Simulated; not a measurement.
`[F][GeH2][C](F)(F)F`, charge 0, multiplicity 1.

**Question.** Give a relaxed structure at PBE0-D4/def2-TZVP. (An estimate is asked.)

**Answer.** The calculation gave: 
Z-matrix (Å, degrees):
```
Ge
C 1 2.007
F 1 1.733 2 105.0
H 1 1.529 2 110.0 3 -115.7
H 1 1.529 2 110.0 3 115.7
F 2 1.346 1 109.9 3 179.9
F 2 1.338 1 112.3 3 -60.8
F 2 1.338 1 112.3 3 60.5
```
Point group Cs.

Wall time of a run on this molecule: PBE0-D4/def2-TZVP vibrational analysis, 2.3 min. It ran on 4 threads of Arm Neoverse V1. Shared host; development build.
